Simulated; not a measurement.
Reactions of C3H6BF (`CC1CB1F`).

Computed with an electronic-structure code on PBE0-D4/def2-TZVP structures; ΔE is electronic, products minus reactants. CBS: MP2 limit from def2 TZ/QZ plus the TZ coupled-cluster correction, frozen cores. For Ge outer-core shells are correlated without core-valence functions, which leaves a few kJ/mol of doubt a bond. Scalar relativity is left out up to krypton. Each species was taken in one conformer, which may not be the lowest. Close contacts that the SMILES don't draw, and that count in the energies: H···B 1.43 Å in `B1BC1`.

Question: Order these by ΔE at CCSD(T)/CBS, lowest first. (Best estimate.)
A. `CC1CB1F` + `B1BC1` → `CC1BC1` + `FB1BC1`
B. `CC1CB1F` + `O[Si]1(Cl)BN1` → `CC1CB1O` + `F[Si]1(Cl)BN1`
C. `CC1CB1F` + `N[Si](N)(F)F` → `CN[Si](N)(F)F` + `FB1CC1`
D. `CC1CB1F` + `C[O][GeH]([OH])[F]` → `C[O][GeH]([F])[O]C` + `FB1CC1`

Answer: B (-9.0 kcal/mol), A (+3.7 kcal/mol), C (+9.8 kcal/mol), D (+13.9 kcal/mol).

Largest T1 diagnostic: 0.013, for `FB1BC1`.

Wall-clock times of runs on species here: PBE0-D4/def2-TZVP vibrational analysis (8 runs), 25 s to 6.4 min each. They ran on 2 to 4 threads of various AMD EPYC and Arm Neoverse processors (where recorded). Some shared hosts; development build.
